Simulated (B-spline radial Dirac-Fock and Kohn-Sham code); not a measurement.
**Kohn-Sham estimates against Dirac-Fock for the levels of Fm²⁴⁺**

System: fermium as Fm²⁴⁺ in the configuration [Xe] 4f14 5d8.

The density-functional columns are spherical, spin-unpolarised Dirac-Kohn-Sham results without Breit or QED terms: −ε is minus the orbital energy of the initial state and ΔSCF the difference of two total energies. The reference in the last column comes from multi-electron Dirac-Fock with separately optimised hole states, Breit and Lamb-shift corrections added in first order. All numbers are from a B-spline atomic structure program, in eV; a selection of levels is shown. The Kohn-Sham columns are given as differences from the reference. For the 1s level of heavy atoms much of the gap between ΔSCF and the reference is the Breit and QED part, -991.6 eV here; for other levels the error of the functional can be larger.

```
level  LDA −ε − DF  LDA ΔSCF − DF  Dirac-Fock
   1s        +96.7         +999.0    142541.7
   2s       -196.3          -10.2     28207.2
2p1/2       -104.5         +139.3     27263.6
2p3/2       -170.1          +10.5     21489.2
   3s       -138.2          -73.6      7835.6
3p1/2       -108.9          -39.2      7406.2
3p3/2       -113.4          -54.1      6035.0
   4s        -86.7          -53.0      2565.3
4p1/2        -74.4          -40.4      2366.1
4p3/2        -72.7          -41.9      1987.7
4f5/2        -33.9           -1.7      1195.4
4f7/2        -34.5           -2.7      1177.1
   5s        -33.6          -13.8      1028.1
5p1/2        -25.7           -6.2       940.4
5p3/2        -26.6           -8.9       833.1
   5d        -15.3           +1.5       689.0
```

Values without a named source are computed, but for edge energies of neutral atoms, which are taken from tables.
